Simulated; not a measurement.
A search over several starts for the lowest SCF solution of trans-V(NHMe2)2Cl4 (C₄H₁₄Cl₄N₂V) at the given spin, in a small basis.

```yaml
crystal:
  periodic: [false, false, false]
  atoms:
    - {symbol: C, position_ang: [-1.304725, -0.457426, 2.799378]}
    - {symbol: C, position_ang: [0.367300, 1.320147, 2.805100]}
    - {symbol: C, position_ang: [-0.386066, -1.308645, -2.807283]}
    - {symbol: C, position_ang: [1.316892, 0.439349, -2.797398]}
    - {symbol: Cl, position_ang: [2.266866, 0.031763, 0.226912]}
    - {symbol: Cl, position_ang: [-2.261637, -0.022000, -0.217223]}
    - {symbol: Cl, position_ang: [-0.046879, 2.267802, -0.216173]}
    - {symbol: Cl, position_ang: [0.057102, -2.262647, 0.206857]}
    - {symbol: N, position_ang: [-0.075023, 0.063011, 2.178006]}
    - {symbol: N, position_ang: [0.077676, -0.060481, -2.177890]}
    - {symbol: V, position_ang: [0.002494, 0.002271, 0.000073]}
    - {symbol: H, position_ang: [0.664305, -0.632801, 2.319744]}
    - {symbol: H, position_ang: [-1.563662, -1.420169, 2.341161]}
    - {symbol: H, position_ang: [-2.126792, 0.247784, 2.619044]}
    - {symbol: H, position_ang: [-1.160675, -0.583666, 3.886861]}
    - {symbol: H, position_ang: [0.490395, 1.183101, 3.893838]}
    - {symbol: H, position_ang: [1.317934, 1.634628, 2.356496]}
    - {symbol: H, position_ang: [-0.382447, 2.100110, 2.617346]}
    - {symbol: H, position_ang: [-0.648935, 0.648678, -2.319194]}
    - {symbol: H, position_ang: [-1.340338, -1.609530, -2.357030]}
    - {symbol: H, position_ang: [0.351747, -2.100914, -2.624057]}
    - {symbol: H, position_ang: [-0.510133, -1.166320, -3.895233]}
    - {symbol: H, position_ang: [1.177579, 0.565553, -3.885504]}
    - {symbol: H, position_ang: [1.589725, 1.398788, -2.340349]}
    - {symbol: H, position_ang: [2.127298, -0.278384, -2.613494]}
basis:
  gaussian: {orbitals: def2-SVP, initial_orbitals: start.molden}
magnetization: {spin_polarized: true, initial_magnetization: 1}
hamiltonian: {xc: pbe0, dispersion: d4}
output: {orbitals: {seedname: orbitals}}
```

The file start.molden holds the orbitals of an earlier run on this structure, at another level or in another basis.

```sh
$ dft run in.yaml --threads 2 --pin off --events-out ev --progress --plain --max-ram 22528MiB --backend cuda --devices 0, --max-vram 18GiB
```

Shortened log:

```
Functional definition: PBE0
2598 factors; integrals over basis functions are off by at most 1.5e-3 eV
mean field evaluation 1: about -83085.3214 eV, gradient 5.1e0 eV
mean field evaluation 2: about -83085.4532 eV, gradient 2.4e-1 eV
mean field evaluation 4: about -83086.0340 eV, gradient 8.8e-3 eV
mean field evaluation 8: about -83086.0340 eV, gradient 6.6e-5 eV
mean field evaluation 16: about -83078.3757 eV, gradient 3.8e1 eV
mean field evaluation 32: about -83086.0339 eV, gradient 1.1e-2 eV
mean field evaluation 64: about -83086.0340 eV, gradient 1.1e-5 eV
mean field -83086.03398988 eV, -3053.3554313916 hartree, gradient 8.5e-6 eV, S^2 0.767277; 5 other end points of the search recorded, 0 dependent functions left out
reference -83086.03405376 eV, -3053.3554337392 hartree; 72, 71 occupied and 185, 186 virtual orbitals, 2598 factors
Total energy: -83086.88522736 eV, -3053.3867137918 hartree
```

Hardware: 2 threads of AMD EPYC 7R13 on a shared host and a share (18 GiB) of an NVIDIA H100 80GB HBM3. Wall time 7.5 s, peak host memory 0.99 GiB.
